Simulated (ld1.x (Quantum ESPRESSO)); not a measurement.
LDA (PZ) PAW dataset for F, non-relativistic all-electron reference.

ld1.x (Quantum ESPRESSO) 7.5 was run on this input:

```
&input
   title='F', zed=9., rel=0, dft='PZ', iswitch=3,
   config='[He] 2s2 2p3 3d-2',
   nld=3, rlderiv=1.15, eminld=-7.0, emaxld=5.0, deld=0.02
 /
 &inputp
   pseudotype=3, lpaw=.true., tm=.true., lloc=-2, rcloc=0.95,
   nlcc=.true., new_core_ps=.true., rcore=0.60,
   which_augfun='PSQ', rmatch_augfun_nc=.true.,
   file_pseudopw='F.UPF', file_wfcaegen='ae.wfc', file_wfcncgen='nc.wfc', file_beta='beta', file_chi='chi', file_wfcusgen='us.wfc'
 /
6
2S  1  0   2.00   0.00  0.65  0.90  0.0
2S  1  0   0.00  -0.95  0.65  0.90  0.0
2P  2  1   3.00   0.00  0.90  1.05  0.0
2P  2  1   0.00  -3.30  0.90  1.05  0.0
3D  3  2  -2.00   0.05  0.95  1.00  0.0
3D  3  2  -2.00   2.80  0.95  1.00  0.0
 &test
   configts(1)='2s2 2p3'
 /
```

Command:

```bash
ld1.x < F.in > F.out
```

Resulting log (shortened: banner, matrices, multipoles, cross overlaps and the repeated all-electron block are left out):

```
Program LD1 v.7.5
     --------------------------- All-electron run ----------------------------

     F

     atomic number is  9.00
     dft =PZ   lsd =0 sic =0 latt =0  beta=0.20 tr2=1.0E-14
     Exchange-correlation= PZ
                           (   1   1   0   0   0   0   0)
     mesh =1105 r(mesh) =  99.76081 a.u. xmin = -7.00 dx = 0.01250
     1 Ry =  13.60569312 eV

     n l     nl                  e(Ry)          e(Ha)          e(eV)
     1 0     1S 1( 2.00)       -51.8197       -25.9098      -705.0424
     2 0     2S 1( 2.00)        -4.9617        -2.4809       -67.5077
     2 1     2P 1( 3.00)        -3.6102        -1.8051       -49.1194

     final scf error:  4.3E-15 reached in  21 iterations

     Etot =    -193.919851 Ry,     -96.959925 Ha,   -2638.413980 eV

     Ekin =     193.221333 Ry,      96.610667 Ha,    2628.910162 eV
     Encl =    -445.128833 Ry,    -222.564416 Ha,   -6056.286296 eV
     Eh   =      74.946724 Ry,      37.473362 Ha,    1019.702131 eV
     Exc  =     -16.959076 Ry,      -8.479538 Ha,    -230.739979 eV

     normalization and overlap integrals

     s(1S/1S) =  1.000000  <r> =   0.1773  <r2> =    0.0424  r(max) =   0.1154
     s(2S/2S) =  1.000000  <r> =   0.9237  <r2> =    1.0183  r(max) =   0.7429
     s(2P/2P) =  1.000000  <r> =   0.8958  <r2> =    1.0094  r(max) =   0.6474

     ------------------------ End of All-electron run ------------------------

     --------------------- Generating PAW atomic setup --------------------

      Generating local potential from pseudized AE potential:
      Matching radius rcloc =   0.9500
      Enforcing V''(0)=0 (lloc=-2)

      Local pseudo, rcloc= 0.954 Estimated cut-off energy=    33.06 Ry

      Computing core charge for nlcc:

       r > 0.60 : true rho core
      Core charge pseudized with two Bessel functions
      Integrated core pseudo-charge :   0.23
      Wfc-us  2S rcutus= 0.907  Estimated cut-off energy=    56.63 Ry
      Wfc-us  2S rcutus= 0.907  Estimated cut-off energy=    68.16 Ry
      Wfc-us  2P rcutus= 1.054  Estimated cut-off energy=    70.67 Ry
      Wfc-us  2P rcutus= 1.054  Estimated cut-off energy=    71.95 Ry
      Wfc-us  3D rcutus= 1.003  Estimated cut-off energy=   103.51 Ry
      Wfc-us  3D rcutus= 1.003  Estimated cut-off energy=   106.63 Ry

     Required augmentation: PSQ   radius:    1.050000

     Q pseudized with Bessel functions
     Expected ecutrho=     581.3127 due to l1=  0   l2=  2

     Estimated PAW energy =  -53.613677 Ryd

     ------------------- End of pseudopotential generation -------------------

     Computing logarithmic derivative in   1.14344
     Computing logarithmic derivative in   1.14344
     Computing the partial wave expansion
     R is outside the sphere for l=    0 j= 0.00
     R is outside the sphere for l=    0 j= 0.00
     R is outside the sphere for l=    1 j= 0.00
     R is outside the sphere for l=    1 j= 0.00
     R is outside the sphere for l=    2 j= 0.00
     R is outside the sphere for l=    2 j= 0.00

     ---------------------- Testing the pseudopotential ----------------------

     F

     atomic number is  9.00   valence charge is  7.00
     dft = SLA  PZ   NOGX NOGC   lsd =0 sic =0 latt =0  beta=0.20 tr2=1.0E-14
     mesh =1105 r(mesh) =  99.76081 xmin = -7.00 dx = 0.01250

     n l     nl             e AE (Ry)        e PS (Ry)    De AE-PS (Ry)
     1 0     2S   1( 2.00)       -4.96173       -4.96173        0.00000
     2 1     2P   1( 3.00)       -3.61021       -3.61021        0.00000

     eps = 4.1E-21  iter =  1

     Etot =    -193.919851 Ry,     -96.959925 Ha,   -2638.413980 eV
     Etotps =   -53.613677 Ry,     -26.806838 Ha,    -729.451231 eV

     Ekin =      46.115031 Ry,      23.057515 Ha,     627.426960 eV
     Encl =    -107.921674 Ry,     -53.960837 Ha,   -1468.349180 eV
     Ehrt =      25.152042 Ry,      12.576021 Ha,     342.210967 eV
     Ecxc =     -16.959076 Ry,      -8.479538 Ha,    -230.739979 eV
     (Ecc =      -0.299007 Ry,      -0.149504 Ha,      -4.068199 eV)

     ---------------------- End of pseudopotential test ----------------------
```

Generation and configuration tests took about 1.2 s on one core of a shared server CPU.

Transferability test of the new file with ld1.x, input:

```
&input
   title='F', zed=9., rel=0, dft='PZ', iswitch=2,
   config='[He] 2s2 2p3 3d-2'
 /
 &test
   file_pseudo='F.UPF', nconf=10,
   configts(1)='2s2 2p3',
   configts(2)='2s2 2p5',
   configts(3)='2s2 2p4',
   configts(4)='2s2 2p2',
   configts(5)='2s1 2p6',
   configts(6)='2s2 2p4.5',
   configts(7)='2s2 2p1',
   configts(8)='2s1 2p5',
   configts(9)='2s2 2p3', lsdts(9)=1,
   configts(10)='2s2 2p5', lsdts(10)=1
 /
```

```bash
ld1.x < F.test.in > F.test.out
```

Pseudopotential blocks of its output, shortened (energy terms left out):

```
     ---------------------- Testing the pseudopotential ----------------------

     n l     nl             e AE (Ry)        e PS (Ry)    De AE-PS (Ry)
     1 0     2S   1( 2.00)       -4.96173       -4.96173        0.00000
     2 1     2P   1( 3.00)       -3.61021       -3.61021        0.00000

     eps = 2.4E-20  iter =  1

     Etot =    -193.919851 Ry,     -96.959925 Ha,   -2638.413980 eV
     Etotps =   -53.613677 Ry,     -26.806838 Ha,    -729.451231 eV

     ---------------------- End of pseudopotential test ----------------------
```

The test run then stopped with an error in new_paw_hamiltonian: “negative rho”.
